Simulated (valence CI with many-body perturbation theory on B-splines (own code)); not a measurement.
Ds29+: magnetic and hyperfine properties of the levels

Level of theory: configuration interaction combined with many-body perturbation theory (CI+MBPT): three valence electrons over a frozen Dirac-Fock core [Xe] 4f14 5d10, radial functions for each j: 7 s, 7 p, 7 d, 7 f, 4 g, 2 h, with the one-electron correlation potential Σ1, the two-electron term Σ2, the three-electron term Σ3, Breit, model QED; selected CI, second order for the rest, scaled by the run's own slope (own B-spline code, finite nucleus).

The last digits are not significant, and no measured levels were compared; by estimate large intervals hold to a few tenths of a per cent, small ones and those within an open d or f shell to about a per cent. Excitations out of the core, of the other parity, are not computed and may begin above about 154 eV (a cautious bound); beyond it only levels of the ground parity were kept, without lifetimes. The start configuration was taken from a lighter ion of the sequence.

A/g_I is the dipole constant over the nuclear g factor μ/I (μ in nuclear magnetons, uniformly magnetised nucleus), B/Q the quadrupole constant per barn. Both hold the static response of the core; the bare values leave it out. Large factors of s and p1/2 electrons are usually good to 5 to 10 %; those of open d and f shells near neutrality can be off by tens of per cent, and small factors of p3/2, d and f electrons come from cancelling terms and can be off by a factor of two or in sign, in half-filled shells by more. B is blank for J = 1/2, where it vanishes, and for nearly pure S terms. Energies count from the lowest level.

Levels are named by their leading jj configuration (3d3/2^4 stands for four electrons in 3d with j = 3/2), which in mixed levels can hold well under half, so a name can repeat and another be missing. Letters in brackets count levels of one name in rising energy.

```
                      Level  E (cm⁻¹)      g  A/g_I (MHz)  A/g_I bare  B/Q (MHz/b)  B/Q bare
            (5f5/2^3) J=9/2       0.0  0.807         5960        5360          877       730
            (5f5/2^3) J=3/2     25447  0.789         6010        5240         -461      -395
            (5f5/2^3) J=5/2     41851  0.793         6170        5370          721       572
 (5f5/2^2 5f7/2) J=11/2 [a]     53761  0.978         3680        4100         2400      1660
  (5f5/2^2 5f7/2) J=9/2 [a]     68298  1.001         3410        4170        -2240     -1740
         (5f5/2^2 6s) J=7/2     73723  0.702      -188000     -178000         6060      4720
  (5f5/2^2 5f7/2) J=5/2 [a]     76801  0.989         3510        3880        -4560     -3450
     (5f5/2^2 5f7/2) J=13/2     76857  1.016         3190        4020         7120      5080
  (5f5/2^2 5f7/2) J=3/2 [a]     77301  1.298         -592        2010        -2320     -1900
  (5f5/2^2 5f7/2) J=7/2 [a]     79167  0.995         3490        4170        -5140     -3850
         (5f5/2^2 6s) J=9/2     83009  0.983       187000      178000         6260      4880
  (5f5/2^2 5f7/2) J=7/2 [b]     89451  1.068         2460        3300         2580      1720
         (5f5/2^2 6s) J=3/2     89813  0.511      -341000     -325000        -2540     -1940
     (5f5/2^2 5f7/2) J=15/2     90158  1.035         2920        3970        12300      8780
         (5f5/2^2 6s) J=5/2     96782  1.056       333000      317000        -3750     -2870
  (5f5/2^2 5f7/2) J=5/2 [b]     97944  1.107         2020        3470         4780      3620
      (5f5/2^2 5f7/2) J=1/2     98154  0.245        13600       11200                       
  (5f5/2^2 5f7/2) J=3/2 [b]     98361  1.058         2710        3950         1540      1300
 (5f5/2^2 5f7/2) J=11/2 [b]     99980  1.047         2740        3680         4920      3260
  (5f5/2^2 5f7/2) J=9/2 [b]    107520  1.092         2160        3370         5050      3460
 (5f5/2 5f7/2^2) J=13/2 [a]    120130  1.038         2890        3470         5730      4140
  (5f5/2 5f7/2^2) J=9/2 [a]    132890  1.074         2420        3550        -3450     -2470
         (5f5/2^2 6s) J=1/2    135590  2.277      1660000     1580000                       
  (5f5/2 5f7/2^2) J=7/2 [a]    135660  1.095         2100        3020        -2770     -2080
(5f5/2 5f7/2 6s) J=11/2 [a]    136090  1.124       149000      143000         8000      5800
     (5f5/2 5f7/2^2) J=15/2    136510  1.078         2350        3360         9620      6800
 (5f5/2 5f7/2^2) J=11/2 [a]    137950  1.089         2170        3080         1360       761
 (5f5/2 5f7/2 6s) J=9/2 [a]    139070  1.045       -22500      -20400         5140      3610
  (5f5/2 5f7/2^2) J=3/2 [a]    140340  1.270         -246        1400         -951      -590
 (5f5/2 5f7/2 6s) J=7/2 [a]    141500  1.171       115000      110000         -798      -861
  (5f5/2^2 5f7/2) J=7/2 [c]    143780  1.255         2.17        2480         8200      5830
  (5f5/2 5f7/2^2) J=5/2 [a]    148780  1.178         1100        2660        -5320     -3950
 (5f5/2 5f7/2 6s) J=9/2 [b]    149430  1.070        74900       72100         3710      2720
  (5f5/2 5f7/2^2) J=9/2 [b]    150300  1.081         2300        3000         3850      2780
 (5f5/2 5f7/2 6s) J=5/2 [a]    150450  1.016      -162000     -153000        -1340     -1210
 (5f5/2 5f7/2 6s) J=7/2 [b]    154230  0.991       -59900      -56200        -68.5      -109
      (5f5/2 5f7/2^2) J=1/2    155090  0.412        12100        9640                       
 (5f5/2 5f7/2^2) J=11/2 [b]    155860  1.099         2080        3390         1470       982
 (5f5/2 5f7/2^2) J=13/2 [b]    159460  1.056         2680        3630         6450      4830
  (5f5/2 5f7/2^2) J=5/2 [b]    162440  0.934         4060        4620         2120      1870
```

Run time: the calculation behind this took 95 s of wall time on one thread of Intel Xeon at 2.3 GHz. The host was shared with other jobs, which can slow a run.
